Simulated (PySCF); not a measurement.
Job file and geometry (Å, from GFN2-xTB) of an NMR shielding run on SMILES S([N-]S(CC)(=O)=O)(=O)(=O)Cl, [C2H5ClNO4S2]-, PySCF 2.14.0, density-fitted response routines, GIAO PBE0/pcSseg-1 NMR shielding, non-relativistic, gas phase; density fitting, a coarse starting grid and PySCF grid level 2 are the driver's defaults:

```
{"job": {"kind": "nmr", "xc": "PBE0", "basis": "pcSseg-1"}, "charge": -1, "multiplicity": 1}
C     -2.253631     0.293293     0.281020
C     -0.854586    -0.070690     0.722746
S      0.049909    -0.699361    -0.729749
O      0.119850     0.371418    -1.696497
O     -0.632085    -1.899561    -1.152874
N      1.512745    -1.037128    -0.184348
S      2.331530     0.298495    -0.261076
O      3.086023     0.552961    -1.446999
O      1.751289     1.418640     0.424171
Cl     3.778778    -0.268403     1.027299
H     -2.731119    -0.584749    -0.149196
H     -2.856214     0.664035     1.110417
H     -2.190731     1.057999    -0.489309
H     -0.280204     0.783385     1.067106
H     -0.835968    -0.872345     1.455377
```

**Question.** Write the output of this run.

**Answer.** 
```
coarse grid: 15552 points
cycle   1  E = -1689.8472748813  dE =  3.179e+00  |g| = 1.603e+00  |ddm| = 4.169e+00
cycle   2  E = -1688.6539814491  dE =  1.193e+00  |g| = 3.040e+00  |ddm| = 3.511e+00
cycle   3  E = -1690.2722697631  dE = -1.618e+00  |g| = 3.735e-01  |ddm| = 2.637e+00
cycle   4  E = -1690.2994308151  dE = -2.716e-02  |g| = 1.472e-01  |ddm| = 4.609e-01
cycle   5  E = -1690.3033005127  dE = -3.870e-03  |g| = 4.215e-02  |ddm| = 1.261e-01
cycle   6  E = -1690.3036382561  dE = -3.377e-04  |g| = 1.432e-02  |ddm| = 4.271e-02
cycle   7  E = -1690.3036744372  dE = -3.618e-05  |g| = 4.588e-03  |ddm| = 1.366e-02
cycle   8  E = -1690.3036779237  dE = -3.487e-06  |g| = 1.269e-03  |ddm| = 4.292e-03
final grid: 140344 points
cycle   9  E = -1690.4053826782  dE = -2.561e-05  |g| = 1.461e-02  |ddm| = 2.922e-02
cycle  10  E = -1690.4053113728  dE =  7.131e-05  |g| = 2.387e-02  |ddm| = 2.954e-02
cycle  11  E = -1690.4054215142  dE = -1.101e-04  |g| = 3.377e-03  |ddm| = 2.012e-02
cycle  12  E = -1690.4054237767  dE = -2.262e-06  |g| = 4.631e-04  |ddm| = 3.151e-03
cycle  13  E = -1690.4054238220  dE = -4.529e-08  |g| = 1.878e-04  |ddm| = 5.628e-04
cycle  14  E = -1690.4054238279  dE = -5.948e-09  |g| = 5.847e-05  |ddm| = 1.708e-04
cycle  15  E = -1690.4054238285  dE = -5.775e-10  |g| = 1.932e-05  |ddm| = 5.857e-05
converged SCF energy = -1690.4054238285

GIAO shielding tensors (ppm)
atom      isotropic    diamagn.    paramagn.     s11        s22        s33       span
  0 C      177.479     248.609     -71.130    167.624    176.322    188.490     20.866
  1 C      133.936     256.942    -123.007    111.241    118.799    171.766     60.525
  2 S      199.082    1054.191    -855.109     82.766    203.799    310.682    227.916
  3 O      110.998     405.734    -294.736     67.267     96.890    168.836    101.569
  4 O      135.570     400.738    -265.169     92.665    118.666    195.378    102.713
  5 N       52.944     337.967    -285.022      6.761     50.772    101.300     94.539
  6 S      171.484    1047.873    -876.389     77.274    105.720    331.459    254.184
  7 O       17.879     394.748    -376.869    -51.040     35.374     69.302    120.342
  8 O       40.413     404.243    -363.829    -31.879     70.992     82.126    114.005
  9 Cl     443.420    1144.226    -700.806    121.694    166.704   1041.862    920.167
 10 H       30.277      30.232       0.045     25.092     29.884     35.854     10.762
 11 H       31.065      29.241       1.824     26.596     28.073     38.526     11.929
 12 H       30.322      30.989      -0.667     25.659     30.030     35.278      9.619
 13 H       27.667      34.018      -6.351     22.287     27.788     32.927     10.640
 14 H       29.556      33.353      -3.796     25.961     29.669     33.038      7.077
```

Size and cost of the density-fitted run: 216 basis functions, roughly 110 core-seconds.
